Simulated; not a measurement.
Results of a calculation; reference values are marked as such.
Q: These are the eigenvalues of the occupied orbitals of an atom or ion with whole-number occupations (hartree). Code: a radial shooting solver on a logarithmic mesh with Libxc functionals. Model: scalar-relativistic Kohn-Sham, exchange-only LDA, spin-polarised, spherical densities, point nucleus.

1s up: -4741.318
1s down: -4741.314
2s up: -905.1366
2s down: -905.1324
2p up: -740.3818
2p down: -740.3766
3s up: -235.2194
3s down: -235.1884
3p up: -189.9982
3p down: -189.9658
3d up: -153.5051
3d down: -153.4785
4s up: -64.92652
4s down: -64.90100
4p up: -50.18957
4p down: -50.16502
4d up: -36.32460
4d down: -36.29759
4f up: -21.94838
4f down: -21.91287
5s up: -18.39991
5s down: -18.29128
5p up: -13.72069
5p down: -13.58587
5d up: -9.04561
5d down: -8.88212
6s up: -6.36976
6s down: -6.14033
6p up: -5.02164
5f up: -4.67301

Which element is it, and in what charge state? The configuration may be excited. Open shells, if any, are filled with parallel spins first.

A: Z = 96, curium, charge +9: Cm9+ in [Hg] 5f5 6p2. The list shows which subshells hold electrons but not how many an open one holds; the 1s level, -4741.3 hartree, gives Z - s = 97.4 by -(Z - s)^2/2, which with screening and relativity narrows Z to a few neighbours, and the depths of the outer levels then fix element, charge and occupations together.

Time and hardware: the run behind this needed 0.43 s (wall time) on one thread (processor not recorded).
